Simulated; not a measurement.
Species: Th IV. Configuration: [Rn] 5f1 (the NIST ground configuration).

Method: scalar-relativistic Kohn-Sham, r2SCAN, spin-unpolarised, spherical densities, finite nucleus; meta-GGA in the generalised Kohn-Sham scheme; Fermi nuclear charge, rms radius 5.7848 fm; computed with a radial shooting solver on a logarithmic mesh with Libxc functionals.

Energy parts (Ry):
| part | energy |
|---|---|
| total | -52870.6343 |
| kinetic | 61564.0342 |
| electron-nucleus | -133157.1714 |
| Hartree | 19629.3864 |
| exchange-correlation | -906.8836 |

Orbitals (lengths in bohr, moments of r in powers of bohr; r(max) is where P^2 peaks):
1s: occ. 2; eigenvalue (Ry) -8088.868; r(max) 0.008451; <r> 0.01410
2s: occ. 2; eigenvalue (Ry) -1503.698; r(max) 0.04994; <r> 0.05922
2p: occ. 6; eigenvalue (Ry) -1259.165; r(max) 0.04242; <r> 0.05487
3s: occ. 2; eigenvalue (Ry) -378.8995; r(max) 0.1411; <r> 0.1526
3p: occ. 6; eigenvalue (Ry) -310.3592; r(max) 0.1433; <r> 0.1564
3d: occ. 10; eigenvalue (Ry) -248.5610; r(max) 0.1172; <r> 0.1423
4s: occ. 2; eigenvalue (Ry) -96.85209; r(max) 0.3149; <r> 0.3317
4p: occ. 6; eigenvalue (Ry) -74.35642; r(max) 0.3353; <r> 0.3561
4d: occ. 10; eigenvalue (Ry) -50.85043; r(max) 0.3389; <r> 0.3705
4f: occ. 14; eigenvalue (Ry) -25.72423; r(max) 0.2970; <r> 0.3704
5s: occ. 2; eigenvalue (Ry) -22.40706; r(max) 0.6610; <r> 0.6996
5p: occ. 6; eigenvalue (Ry) -15.57150; r(max) 0.7328; <r> 0.7864
5d: occ. 10; eigenvalue (Ry) -8.11597; r(max) 0.8342; <r> 0.9325
6s: occ. 2; eigenvalue (Ry) -4.85107; r(max) 1.426; <r> 1.553
6p: occ. 6; eigenvalue (Ry) -3.18891; r(max) 1.689; <r> 1.867
5f: occ. 1; eigenvalue (Ry) -1.61775; r(max) 1.163; <r> 1.568

The highest occupied level is 5f at -22.011 eV. The density falls to 0.001 e/bohr^3 at r = 3.66 bohr.

Time and hardware: the calculation behind this took 0.13 s of wall time on one thread (processor not recorded).
